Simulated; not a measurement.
Bi2+, 81 electrons, occupied as [Hg] 6p1. Method: Dirac Kohn-Sham, PBE, spin-unpolarised, spherical densities, point nucleus; open shells fill j = l - 1/2 first; computed with a radial shooting solver on a logarithmic mesh with Libxc functionals.

Normalised radial functions P(r) = r R(r) (large component), r in bohr:

r,6p1/2
0.001143,0.0050
0.001575,0.0069
0.002168,0.0097
0.002986,0.0138
0.004145,0.0201
0.005709,0.0290
0.007861,0.0419
0.01083,0.0592
0.01491,0.0806
0.02053,0.1021
0.02827,0.1140
0.03894,0.0996
0.05362,0.0413
0.07385,-0.0587
0.1025,-0.1497
0.1412,-0.1288
0.1944,0.0420
0.2677,0.2163
0.3687,0.1468
0.5077,-0.1648
0.6992,-0.3586
0.9629,-0.1373
1.326,0.3481
1.826,0.6973
2.515,0.6891
3.491,0.4135
4.808,0.1492
6.621,0.0274
9.118,0.0021
12.56,0.0000

6p1/2: eigenvalue -20.893 eV, 4 radial nodes at r = 0.0619, 0.182, 0.434, 1.06 bohr, <r> = 2.44 bohr, 90 % of the charge inside 3.57 bohr.

Cost: the calculation behind this took 0.19 s (wall time) on one thread (processor not recorded).
